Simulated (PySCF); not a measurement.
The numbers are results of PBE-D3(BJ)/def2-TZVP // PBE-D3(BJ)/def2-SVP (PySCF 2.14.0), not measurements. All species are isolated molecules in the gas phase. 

Reference species: [Ti(CH3)4] (neutral, multiplicity 1).

* **coordination number**: 4
* **HOMO**: -6.14 eV

Changed species: [Ti(H)4] (4 of 4 CH3 replaced by H; the reference has 0 of 4 CH3 replaced by H).

Predict the effect on the coordination number and HOMO.

the coordination number stays essentially unchanged; the HOMO falls by 1.29 eV, to -7.43 eV.
